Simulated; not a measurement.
Reaction (formal exchange of groups at a B–C bond): `BCB[SiH2]F` + BH₃ → `BB[SiH2]F` + `BC`

Computed with an electronic-structure code on PBE0-D4/def2-TZVP structures; ΔE is electronic, products minus reactants. CBS: MP2 limit from def2 TZ/QZ plus the TZ coupled-cluster correction, frozen cores. This one scheme is used for every species. DFT in def2-TZVPP. HSE06 is defined as in plane-wave codes. Each species was taken in one conformer, which may not be the lowest.

Q: Is it downhill or uphill in electronic energy at CCSD(T)/CBS, and by how much? (Best estimate.)

A: Computed: Nearly level: ΔE = +2.9 kJ/mol.

Q: What do these levels give: PBE0-D4, r2SCAN0-D4, HSE06-D4, CCSD/def2-TZVPP, CCSD(T)/def2-TZVPP, HF/CBS(def2)? (An estimate is asked.)

A: Computed: PBE0-D4 -8.3, r2SCAN0-D4 -6.6, HSE06-D4 -8.5, CCSD/def2-TZVPP 2.7, CCSD(T)/def2-TZVPP 4.0, HF/CBS(def2) 2.7 kJ/mol.

Largest T1 diagnostic among the species: 0.014.

From r2SCAN to r2SCAN0 (25 % exact exchange), in def2-TZVPP and without D4, ΔE moves by +5.3 kJ/mol. At CCSD(T), def2-SVP lies +3.1 kJ/mol from the extrapolated value and def2-TZVPP +1.1 kJ/mol.

Wall-clock times of runs on species here (4 to 12 atoms): HSE06-D4/def2-TZVPP single point, 0.45 s on 2 threads; PBE0-D4/def2-TZVP vibrational analysis (4 runs), 3.5 s to 1.8 min each on 2 to 4 threads. The processor was Arm Neoverse V1 (where recorded). Some hosts were shared, so the times are rough. The program was a development build.
